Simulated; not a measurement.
Values are calculated unless marked as measured or tabulated.
Species: Mg II. Configuration: [Ne] 3s0.75 3d0.25 (fractional occupations, a model configuration). Code: a radial shooting solver on a logarithmic mesh with Libxc functionals. Model: non-relativistic Kohn-Sham, PBEsol, spin-polarised, spherical densities, point nucleus; open shells are filled with parallel spins first.

Radial electron density D(r) = 4 pi r^2 rho(r):

r (bohr)  D(r) (e/bohr)  spin D(r)
0.008234         0.7625    0.00117
0.009433         0.9725    0.00148
0.01081           1.235    0.00188
0.01238           1.561    0.00238
0.01419           1.962    0.00298
0.01625           2.451    0.00372
0.01862           3.040    0.00460
0.02133           3.740    0.00564
0.02444           4.558    0.00683
0.028             5.495    0.00818
0.03208           6.544    0.00964
0.03675           7.686     0.0112
0.04211           8.885     0.0127
0.04824           10.09     0.0140
0.05527           11.22     0.0150
0.06332           12.19     0.0155
0.07255           12.90     0.0153
0.08312           13.27     0.0141
0.09523           13.21     0.0118
0.1091            12.72    0.00853
0.125             11.83    0.00458
0.1432            10.66   0.000551
0.1641            9.413   -0.00259
0.188             8.320   -0.00368
0.2153            7.609   -0.00155
0.2467            7.435    0.00457
0.2827            7.828     0.0146
0.3264            8.725     0.0279
0.374             9.753     0.0402
0.4285            10.62     0.0485
0.4909            11.03     0.0494
0.5624            10.78     0.0414
0.6444            9.837     0.0262
0.7382            8.340    0.00938
0.8458            6.538  -0.000762
0.969             4.722    0.00495
1.11              3.138     0.0330
1.272             1.934     0.0844
1.457             1.142      0.153
1.669            0.6968      0.227
1.913            0.4888      0.292
2.191            0.4063      0.335
2.511            0.3642      0.342
2.876            0.3164      0.311
3.295            0.2526      0.251
3.775            0.1838      0.184
4.325            0.1247      0.125
4.955           0.08225     0.0822
5.677           0.05463     0.0546
6.505           0.03647     0.0365
7.452           0.02345     0.0234
8.538           0.01376     0.0138
9.782          0.007026    0.00703
11.21          0.002984    0.00298
12.84          0.001008    0.00101
14.71         0.0002609   0.000261

D(r) has 2 maxima, at r = 0.0872, 0.499 bohr, and minima at 0.241 bohr, inside which lie 2.21 electrons.

Cost: the calculation behind this took 0.28 s of wall time on one thread of Intel Xeon Platinum 8259CL. The host was shared with other jobs.
